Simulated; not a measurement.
`C[Si](C)(F)F` + H₂S → `C[Si](C)(F)S` + H–F at 700 K and 1 bar (ligand exchange at the Si–F bond).

Program: an electronic-structure code. Geometries: PBE0-D4/def2-TZVP. ΔE: electronic, gas phase. CCSD(T)/CBS adds triple-zeta CCSD(T) − MP2 to the extrapolated MP2 energy (def2 sets, frozen cores). This one scheme is used for every species. One conformer a species, not always the lowest.

```tsv
species	CCSD(T)/CBS energy (Eh)	H − E (kJ/mol)	S (J/(mol·K))
`C[Si](C)(F)F`	-568.55831	289.7	459.0
H₂S	-398.97279	64.8	236.9
`C[Si](C)(F)S`	-867.09893	317.1	509.2
H–F	-100.39570	45.2	198.5
```

H − E and S are ideal-gas, rigid-rotor, harmonic terms from PBE0-D4/def2-TZVP, for one conformer and one mirror image of each species. 1 Eh = 2625.50 kJ/mol, R = 8.31446 J/(mol·K).

Problem. By hand: ΔE, ΔH, ΔS and ΔG.

Solution. ΔE = (-867.09893) + (-100.39570) − (-568.55831) − (-398.97279) = 0.03647 Eh = 95.8 kJ/mol. Δ(H − E) = 317.1 + 45.2 − 289.7 − 64.8 = 7.8, so ΔH = 103.6 kJ/mol. ΔS = 509.2 + 198.5 − 459.0 − 236.9 = 11.8 J/(mol·K). ΔG = 103.6 − 700 × (11.8)/1000 = 95.3 kJ/mol.

Problem. By hand: the equilibrium constant, and the temperature at which ΔG would vanish if ΔH and ΔS stayed fixed.

Solution. log₁₀ K = −ΔG/(RT ln 10) = -7.1. ΔG = 0 at ΔH/ΔS = 8780 K, far beyond where these terms or the molecules hold.

The number of gas molecules stays the same, so ΔS is small and ΔH decides. A doubt of 5 kJ/mol in ΔE shifts log₁₀ K by 0.4 here. Other conformers and mirror images would add mixing entropy, several J/(mol·K) or more a flexible species. These are equilibria of isolated gas molecules and say nothing of rates. Largest T1 diagnostic: 0.011 (customary marks: 0.02 for closed shells, 0.045 for open ones).

Wall times of runs on species here (2 to 12 atoms): PBE0-D4/def2-TZVP relaxation (4 runs), 0.6 to 29 s each; PBE0-D4/def2-TZVP vibrational analysis (4 runs), 1.2 s to 3 min each. They ran on 2 to 4 threads of Arm Neoverse V1 or Arm Neoverse V2 (where recorded). Some hosts were shared with other jobs. The program was a development build.
